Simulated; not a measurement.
Results of a calculation; reference values are marked as such.
Effect of the nuclear size on neutral livermorium, [Rn] 5f14 6d10 7s2 7p4. Code: a radial shooting solver on a logarithmic mesh with Libxc functionals. Model: Dirac Kohn-Sham, relativistic LDA (MacDonald-Vosko exchange, VWN5 correlation), spin-unpolarised, spherical densities, finite nucleus; open shells are shared between the two j in proportion to 2j + 1; Fermi nuclear charge, rms radius 6.12 fm. The rms radius is varied about that value; shifts are against it.

| rms radius (fm) | total energy shift (eV) | density at nucleus (e/bohr^3) | 1s1/2 shift (meV) | 2s1/2 shift (meV) | 6s1/2 shift (meV) | 6p1/2 shift (meV) | 7s1/2 shift (meV) | 7p1/2 shift (meV) | 7p3/2 shift (meV) |
|---|---|---|---|---|---|---|---|---|---|
| 4.9287 | -1470 | 6.147e+07 | -507000 | -114000 | -633 | -105 | -97.2 | -8.92 | 4.28 |
| 5.8838 | -294 | 5.131e+07 | -101000 | -22700 | -126 | -21.0 | -19.4 | -1.79 | 0.858 |
| 6.1226 | 0 | 4.927e+07 | 0.000 | 0.000 | 0.000 | 0.000 | 0.000 | 0.000 | 0.000 |
| 6.5573 | 534 | 4.594e+07 | 184000 | 41200 | 229 | 38.4 | 35.2 | 3.28 | -1.56 |
| 7.6104 | 1830 | 3.945e+07 | 631000 | 141000 | 782 | 132 | 120 | 11.3 | -5.36 |

Slopes of the eigenvalues against <r^2> in GHz/fm^2, as finite differences over the two radii next to the reference (eigenvalue slopes, not the field-shift constants of lines): 1s1/2 8250000, 2s1/2 1840000, 6s1/2 10300, 6p1/2 1710, 7s1/2 1570, 7p1/2 146, 7p3/2 -69.9.

Run times: 5 timed runs behind this took 0.31 to 0.34 s of wall time each (median 0.33 s), on one thread (processor not recorded).
